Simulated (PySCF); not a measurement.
C₃H₈O₂Si (SMILES C=C[Si](C)(O)O), singlet, at a GFN2-xTB geometry; HF/6-31G, COSMO(dimethylsulfoxide) run with PySCF.

Input for PySCF:
```python
from pyscf import gto, scf, solvent

mol = gto.Mole()
mol.atom = '''
    C     2.464468   -0.370701    0.270884
    C     1.297923   -0.859133   -0.120279
    Si   -0.352573    0.067196   -0.071716
    C    -1.616094   -0.903075    0.957793
    O    -0.993289    0.226234   -1.558445
    O    -0.129440    1.601908    0.462707
    H     2.558259    0.633256    0.654840
    H     3.382135   -0.937835    0.222264
    H     1.278173   -1.873505   -0.499587
    H    -2.521586   -0.323365    1.108567
    H    -1.223146   -1.168716    1.934957
    H    -1.897533   -1.822425    0.456773
    H    -0.740774    0.970199   -2.099199
    H     0.204544    1.753970    1.340920
'''
mol.basis = '6-31g'
mol.charge = 0
mol.spin = 0
mol.verbose = 3
mol.build()

mf = scf.RHF(mol)
mf = mf.PCM()
mf.with_solvent.method = 'COSMO'
mf.with_solvent.eps = 46.826
mf.kernel()
mf.analyze()
```

What the program printed (banner, timings and long lists left out). The charges headed "Mulliken" are those `analyze()` takes by default in meta-Löwdin orthogonalised orbitals; plain Mulliken charges differ (Si: +1.71).

```
WARN: PCM is an experimental feature. It is still in testing.
Features and APIs may be changed in the future.

converged SCF energy = -556.846215745196
**** MO energy ****
MO #1   energy= -68.852069388836   occ= 2
MO #2   energy= -20.5589184594657  occ= 2
MO #3   energy= -20.5547203480358  occ= 2
MO #4   energy= -11.2402516309282  occ= 2
MO #5   energy= -11.221347461177   occ= 2
MO #6   energy= -11.2015188869677  occ= 2
MO #7   energy= -6.20700220870951  occ= 2
MO #8   energy= -4.31445699346984  occ= 2
MO #9   energy= -4.3129648039841   occ= 2
MO #10  energy= -4.31104633204196  occ= 2
MO #11  energy= -1.3679186901453   occ= 2
MO #12  energy= -1.33742395341329  occ= 2
MO #13  energy= -1.04179618648309  occ= 2
MO #14  energy= -0.948707665172682 occ= 2
MO #15  energy= -0.798374176681152 occ= 2
MO #16  energy= -0.751695133880331 occ= 2
MO #17  energy= -0.702889722323333 occ= 2
MO #18  energy= -0.646253453291027 occ= 2
MO #19  energy= -0.599305561164871 occ= 2
MO #20  energy= -0.579586280800607 occ= 2
MO #21  energy= -0.548209756388788 occ= 2
MO #22  energy= -0.546510684727179 occ= 2
MO #23  energy= -0.539577162541695 occ= 2
MO #24  energy= -0.532707396030012 occ= 2
MO #25  energy= -0.512265315664284 occ= 2
MO #26  energy= -0.478997981066738 occ= 2
MO #27  energy= -0.412874263634437 occ= 2
MO #28  energy= -0.380940013848388 occ= 2
MO #29  energy= 0.143730069307374  occ= 0
MO #30  energy= 0.193403417690794  occ= 0
MO #31  energy= 0.218407707976243  occ= 0
MO #32  energy= 0.249709648690927  occ= 0
MO #33  energy= 0.265995497136422  occ= 0
MO #34  energy= 0.288198606020613  occ= 0
MO #35  energy= 0.304188031428378  occ= 0
MO #36  energy= 0.306005462961157  occ= 0
 ** Mulliken atomic charges  **
charge of    0C =     -0.19042
charge of    1C =     -0.39777
charge of    2Si =      1.36160
charge of    3C =     -0.59512
charge of    4O =     -0.81098
charge of    5O =     -0.81438
charge of    6H =      0.11293
charge of    7H =      0.12026
charge of    8H =      0.12088
charge of    9H =      0.12131
charge of   10H =      0.12115
charge of   11H =      0.12619
charge of   12H =      0.36034
charge of   13H =      0.36401
Dipole moment(X, Y, Z, Debye):  2.52840, -0.16334,  2.47877
```
